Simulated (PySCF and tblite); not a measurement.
Values are calculated unless marked as measured or tabulated.
System: C5H9NO, numbered as in [CH3:1][N:2]([CH3:3])/[CH:4]=[CH:5]\[CH:6]=[O:7].

The path came from a restrained scan, a climbing-image band and a saddle search at GFN2-xTB; energies are PBE0/pcSseg-1 + D3(BJ)//GFN2-xTB, thermal terms GFN2-xTB. Rate constants are transition-state-theory values, counting equivalent paths, without tunnelling. Run with tblite and PySCF.

Q: What barrier does the rotation about the C4–C5 bond (torsion N2–C4–C5–C6 from 0° to 178°, rising) meet, and how fast is it at 298 K?

A: The electronic barrier is 35.7 kcal/mol and ΔG‡(298 K) 33.3 kcal/mol, over a C1 saddle with an imaginary mode of 1178i cm⁻¹ (GFN2-xTB). With 2 equivalent paths, k is 4.5×10⁻¹² s⁻¹, a mean lifetime of the start of 7000 years against this motion. The end lies 4.5 kcal/mol below the start in free energy.

Timing: the run behind this (16 atoms in its input) took 59 s on one thread of Arm Neoverse V2, with a peak memory of 0.86 GiB. The host was shared with other jobs, which can slow a run.
